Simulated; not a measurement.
Program: an electronic-structure code. Geometries: PBE0-D4/def2-TZVP. ΔE: electronic, gas phase. CBS: MP2 limit from def2 TZ/QZ plus the TZ coupled-cluster correction, frozen cores. This one scheme is used for every species. DFT in def2-TZVPP. B3LYP here is the variant with VWN-RPA as its local correlation; programs differ in this. Elements past krypton have def2 core potentials. For Sb outer-core shells are correlated without core-valence functions, which leaves a few kJ/mol of doubt a bond. Each species was taken in one conformer, which may not be the lowest.

Consider the substitution at a C–Sb bond: `[CH3][SbH][CH2]S` + `OBF` → `FBOCS` + `[CH3][SbH2]`.

CCSD(T)/CBS gives +17.4 kcal/mol.

(1) Another level gave +14.2 kcal/mol. Which?
A. B3LYP/def2-TZVPP
B. SCS-MP2/def2-TZVPP
C. r2SCAN-D4/def2-TZVPP
D. CCSD(T)/def2-TZVPP

Largest T1 diagnostic among the species: 0.013.

Answers

(1) C. r2SCAN-D4 14.2, B3LYP 12.2, SCS-MP2/def2-TZVPP 16.3, CCSD(T)/def2-TZVPP 15.3 kcal/mol.

The D4 term adds +2.0 kcal/mol with B3LYP and +1.1 kcal/mol with PBE0; it sums over pairs of atoms, weighted by their polarisabilities, and B3LYP, whose exchange is more repulsive, gets the larger term. In def2-TZVPP, CCSD(T) changes the Hartree–Fock value by +5.3 kcal/mol (the triples alone add +0.7 kcal/mol) and MP2 changes it by +8.5 kcal/mol.

CCSD(T)/CBS has its own doubt, a few kJ/mol and more with outer-core shells, so smaller differences from it don't rank the levels.

Wall-clock times of runs on species here (5 to 11 atoms): PBE0-D4/def2-TZVPP single point (4 runs), 1.6 to 6 s each; CCSD(T)/def2-TZVPP single point (4 runs), 9.5 s to 3.2 min each. They ran on 2 to 4 threads of Arm Neoverse V2 or Intel Xeon Platinum 8259CL (where recorded). Some hosts were shared, and the program was a development build.
